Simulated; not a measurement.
Results at the PBE0-D4/def2-TZVP geometry: size of the dipole moment (B3LYP/def2-TZVPP) 0.69 D; LUMO energy (ωB97M-V/def2-TZVPP) 2.01 eV; HOMO energy (PBE0/def2-TZVPP) -7.43 eV.

Each molecule was computed in one conformer, which needn't be the lowest.

(1) Which molecule gave them?
A. `C=C=C[SiH2]C`
B. `C#C[SiH2]CC`
C. `CC#C[SiH2]C`
D. `C=C=C(C)C`

## Answers

(1) A. The others give `C=C=C(C)C`: 0.63, 2.67, -6.87; `CC#C[SiH2]C`: 1.43, 2.04, -7.57; `C#C[SiH2]CC`: 0.85, 1.85, -8.02.

B3LYP here is the variant with VWN-RPA as its local correlation; programs differ in this.

Wall-clock time of a run on species here: PBE0-D4/def2-TZVP vibrational analysis, 2.8 min. It ran on 4 threads of Arm Neoverse V1. Shared host; development build.
